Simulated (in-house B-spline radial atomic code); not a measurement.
Radial electron density of the nobelium ion No⁹³⁺, [He] 2s2 2p5. Method: Dirac-Hartree-Fock, average of configuration, Fermi nucleus of rms radius 5.89892 fm. Calculated with a radial B-spline atomic code at the basis-set limit.

Columns: r (bohr), 4πr²n(r) (electrons per bohr), bar.

```
0.000196    4.491 #
0.000226    5.546 ##
0.000261    6.829 ##
0.000302     8.39 ##
0.000349    10.24 ###
0.000403    12.44 ###
0.000465    15.03 ####
0.000537    18.12 #####
 0.00062    21.75 ######
0.000716    26.02 #######
0.000827       31 #########
0.000955    36.77 ##########
  0.0011    43.28 ############
 0.00127     50.8 ##############
 0.00147    59.44 #################
  0.0017    69.02 ###################
 0.00196    79.29 ######################
 0.00226    90.32 #########################
 0.00261      102 ############################
 0.00302    114.1 ################################
 0.00349    125.9 ###################################
 0.00403    136.8 ######################################
 0.00465    146.1 #########################################
 0.00537    153.3 ###########################################
  0.0062    157.4 ############################################
 0.00716    158.1 ############################################
 0.00827    155.1 ###########################################
 0.00955    148.6 #########################################
   0.011    139.7 #######################################
  0.0127    129.8 ####################################
  0.0147    120.9 ##################################
   0.017    115.4 ################################
  0.0196      115 ################################
  0.0226    119.7 #################################
  0.0261    128.4 ####################################
  0.0302    137.8 ######################################
  0.0349    142.9 ########################################
  0.0403    139.7 #######################################
  0.0465    126.2 ###################################
  0.0537    103.4 #############################
   0.062    75.66 #####################
  0.0716    48.59 ##############
  0.0827    26.87 #######
  0.0955    12.55 ###
    0.11    4.925 #
   0.127    1.529 
   0.147   0.3593 
    0.17  0.06333
```

On this grid the curve has 2 maxima, near 0.00716, 0.0349 bohr.

The 2p3/2 radial function P(r) = rR(r), positive near the nucleus, with its small component Q(r) (sign convention: Q ≈ (P' + κP/r)/2c):

| r (bohr) | P | Q |
| --- | --- | --- |
| 0.000349 | 0.004618 | -0.0008872 |
| 0.000465 | 0.007821 | -0.001506 |
| 0.00062 | 0.01324 | -0.002551 |
| 0.000827 | 0.02236 | -0.004309 |
| 0.0011 | 0.03746 | -0.007213 |
| 0.00147 | 0.06298 | -0.01212 |
| 0.00196 | 0.1048 | -0.02015 |
| 0.00261 | 0.1726 | -0.03314 |
| 0.00349 | 0.2833 | -0.05428 |
| 0.00465 | 0.4553 | -0.08707 |
| 0.0062 | 0.7189 | -0.1371 |
| 0.00827 | 1.107 | -0.2104 |
| 0.011 | 1.641 | -0.3108 |
| 0.0147 | 2.341 | -0.4413 |
| 0.0196 | 3.136 | -0.5884 |
| 0.0261 | 3.878 | -0.7237 |
| 0.0349 | 4.324 | -0.8024 |
| 0.0465 | 4.185 | -0.7723 |
| 0.062 | 3.364 | -0.6176 |
| 0.0827 | 2.11 | -0.3857 |
| 0.11 | 0.96 | -0.1749 |
| 0.147 | 0.2769 | -0.05034 |

Time and hardware: a run of the calculation behind this took 0.36 s of wall time on one thread (processor not recorded).
